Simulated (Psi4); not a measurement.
The Psi4 input:
```
memory 2 GB

molecule {
-1 1
  O     1.38992049   -0.28176098   -0.58148330
  S    -0.13445586    0.02400851    0.02026324
  O     0.12119981   -0.01438956    1.45858623
  O    -0.97063154   -1.05348789   -0.46961795
  O    -0.49393968    1.33543365   -0.48378888
  H     1.77890124   -0.27049776    0.28621944
}

set basis 3-21g
set puream true

energy('ccsd(t)')
print_variables()
```

Problem. What does this run give for the number of basis functions, nuclear repulsion energy, coupled-cluster correlation energy (without the perturbative part), MP2 correlation energy?

Solution. 
| Property | Value |
|---|---|
| number of basis functions | 51 |
| nuclear repulsion energy | 277.0386 Eh |
| coupled-cluster correlation energy (without the perturbative part) | -0.5543 Eh |
| MP2 correlation energy | -0.5558 Eh |

3-21G has neither diffuse functions nor d functions on sulfur, so these correlation energies are far from the basis-set limit.
